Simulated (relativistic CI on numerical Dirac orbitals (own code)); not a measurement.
**Slater and spin-orbit integrals, At12+**

Calculated at this level of theory: Dirac-Coulomb-Breit CI, separate exchange-only KLI orbitals for each configuration, model QED, unscaled Slater integrals (own radial code, finite nucleus).

Slater integrals F^k, G^k are unscaled and averaged over j, outside the closed core [Kr] 4d10 4f14; ζ comes from projecting the Hamiltonian with its Breit term on Σ l·s of the shell.

- 5s2 5p6 5d5: F^2(5d,5d) = 106450, F^4(5d,5d) = 72928, ζ(5d) = 15703 cm⁻¹; <r>(5d) = 0.9942, <r^2>(5d) = 1.111 (bohr units).
- 5s2 5p6 5d4 5f: F^2(5d,5d) = 106700, F^4(5d,5d) = 73096, ζ(5d) = 15953, F^2(5d,5f) = 86646, F^4(5d,5f) = 57209, G^1(5d,5f) = 103720, G^3(5d,5f) = 65227, G^5(5d,5f) = 47013, ζ(5f) = 1329.1 cm⁻¹; <r>(5d) = 0.9911, <r^2>(5d) = 1.105, <r>(5f) = 1.27, <r^2>(5f) = 1.83 (bohr units).
- 5s2 5p6 5d4 6s: F^2(5d,5d) = 106890, F^4(5d,5d) = 73231, ζ(5d) = 16050, G^2(5d,6s) = 28111 cm⁻¹; <r>(5d) = 0.989, <r^2>(5d) = 1.1, <r>(6s) = 1.482, <r^2>(6s) = 2.433 (bohr units).

Problem. Give the Racah parameters of the d shell in 5s2 5p6 5d5.

Solution. B = F²/49 − 5F⁴/441 = 1346 cm⁻¹ and C = 35F⁴/441 = 5788 cm⁻¹.

Averages of the first 10 configurations, taken without configuration mixing, which lowers the lowest level and can move excited configurations by several eV; other configurations of the list can lie among them:

```csv
Configuration,Parity,States,Average energy above the lowest level (eV)
5s2 5p6 5d5,even,252,12.3
5s2 5p6 5d4 5f,odd,2940,97.2
5s2 5p6 5d4 6s,even,420,66.4
5s2 5p5 5d6,odd,1260,104.6
5s2 5p6 5d4 6p,odd,1260,91.2
5s 5p6 5d6,even,420,180.5
5s2 5p6 5d3 6s 6p,odd,1440,146.9
5s2 5p6 5d3 5f 6s,odd,3360,153.0
5s2 5p6 5d4 7s,even,420,140.2
5s2 5p6 5d3 6s2,even,120,123.3
```

Time and hardware: the run behind this took 1.4 s on one thread of Intel Xeon 6975P-C (Granite Rapids). The host was shared, so the time is rough.
